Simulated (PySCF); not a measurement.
Work out the structure from these simulated measurements.

Formula: C3H7NSi.

| Item | Value |
| --- | --- |
| Triplet | lowest triplet excitation (Tamm–Dancoff): 4.23 eV [TDA B3LYP/def2-SVPD] |
| UV, first state | lowest singlet excitation: 4.58 eV (271 nm, f = 0.013) [TDDFT B3LYP/def2-SVPD] |
| Rotational structure | rotational constants A, B, C: 15.781, 1.963, 1.892 GHz [GFN2-xTB] |
| 1H NMR | chemical shifts (computed TMS as zero) by class: 7.97 (2 H), 4.71 (3 H), 2.89 (1 H), -1.00 (1 H) ppm [GIAO PBE0/pcSseg-1] |
| 13C NMR | chemical shifts (computed TMS as zero) by class: 133.6 (2 C), 33.5 (1 C) ppm [GIAO PBE0/pcSseg-1] |
| XPS | Si2p3/2 106.7, C1s 290.6 (×2), C1s 291.9, N1s 404.2, Si1s 1846.5 eV [ΔSCF SCAN, pcX-2 on the ionised atom, pcseg-1 elsewhere, spin-free X2C, 2p3/2 from a spin–orbit splitting computed afterwards within the 2p shell] |

Electronic properties: PySCF, gas phase, density fitting. Levels stand in brackets. Geometry: GFN2-xTB, one conformer, isolated molecule. NMR classes are plain means over equivalent atoms (diastereotopic ones count apart unless rotation or inversion swaps them), as if these changed places fast.

Q: Give a SMILES that accounts for the data.

A: Numbering: `[SiH3:1][NH:2][CH:3]1[CH:4]=[CH:5]1`. Its formula, C3H7NSi, gives 2 degrees of unsaturation: 1 ring and 1 π bond in the structure found. 3 carbons fall into 2 classes; from least to most shielded: alkene CH carbon [C4/C5] (133.6 ppm, 2 C, up to 6.2 ppm apart in this geometry), ring sp3 carbon bound to nitrogen [C3] (33.5 ppm). Hydrogen classes from least to most shielded: 2 H on 2 alkene CH carbons, C4/C5 (7.97 ppm), 3 H on an SiH3 silicon, Si1 (4.71 ppm), 1 H on an sp3 carbon bound to nitrogen, C3 (2.89 ppm), 1 H on a silicon-bound nitrogen, N2 (-1.00 ppm). The core levels belong to: Si2p3/2 106.7 eV, SiH3 silicon [Si1]; C1s 290.6 eV, alkene CH carbon [C4/C5]; C1s 291.9 eV, sp3 carbon bound to nitrogen [C3]; N1s 404.2 eV, silicon-bound nitrogen [N2]; Si1s 1846.5 eV, SiH3 silicon [Si1]. One atom of each topological class was ionised and stands for its class. The hole state at 290.6 eV has ⟨S²⟩ = 0.82 against 0.75, so that value is less sure. S1 is mainly HOMO→LUMO (weight 0.98); the largest Löwdin shares of the orbital it empties are 0.47 on the silicon-bound nitrogen, 0.14 on the sp3 carbon bound to nitrogen, 0.10 on an alkene CH carbon and 0.08 on the SiH3 silicon, of the orbital it fills 0.38 on an alkene CH carbon, 0.36 on an alkene CH carbon and 0.07 on each of 2 atoms of one kind (vinylic hydrogen). The optimised geometry has point group C1 and is an asymmetric top. Structure: `C1(N[SiH3])C=C1`. Computed isomers that give other values at the same levels: `C[C@H]([SiH3])C#N` (13C chemical shifts (computed TMS as zero) by class: 126.4 (1 C), 17.6 (1 C), 5.3 (1 C) ppm); `C=C[SiH2]N=C` (13C chemical shifts (computed TMS as zero) by class: 170.7 (1 C), 143.2 (1 C), 142.0 (1 C) ppm); `[H]/N=C\[C@@H]1C[SiH2]1` (13C chemical shifts (computed TMS as zero) by class: 177.6 (1 C), 21.3 (1 C), 1.0 (1 C) ppm). The assignments are read from this structure; whether some other isomer fits the data as well wasn't checked.

Shape of the structure used: `[SiH3:1][NH:2][CH:3]1[CH:4]=[CH:5]1`: Si1–N2–C3–C4 -117°.

Timing: 6 timed runs behind this (inputs of 12 atoms) took 14 to 35 s of wall time each (median 22 s), on one thread of various Arm Neoverse and Intel Xeon processors. For example: TDDFT B3LYP/def2-SVPD, 16 s; PBE0/pcSseg-1 NMR shielding (4 runs), 14 to 25 s each. This isn't a like-for-like benchmark. The hosts were shared with other jobs.
